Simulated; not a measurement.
Species: neutral aluminium. Configuration: [Ne] 3s2 4s1 (not the ground configuration).

Method: scalar-relativistic Kohn-Sham, LDA (Slater exchange, Perdew-Wang correlation), spin-unpolarised, spherical densities, point nucleus; computed with a radial shooting solver on a logarithmic mesh with Libxc functionals.

Energy parts (hartree):
part                      energy
total                 -241.65706
kinetic                241.84394
electron-nucleus      -577.13150
Hartree                110.99229
exchange-correlation   -17.36178

Orbitals (lengths in bohr, moments of r in powers of bohr):
orbital,occ.,eigenvalue (hartree),<r>
1s,2,-55.43910,0.1206
2s,2,-4.10335,0.6289
2p,6,-2.71518,0.6042
3s,2,-0.40105,2.403
4s,1,-0.06076,7.464

The highest occupied level is 4s at -1.653 eV. The density falls to 0.001 e/bohr^3 at r = 4.07 bohr. Summed over all electrons, <r^2> = 80.08 bohr^2, which gives a Langevin (diamagnetic) susceptibility term of -63.4 x 10^-6 cm^3/mol.

Timing: the calculation behind this needed 0.09 s (wall time) on one thread (processor not recorded).
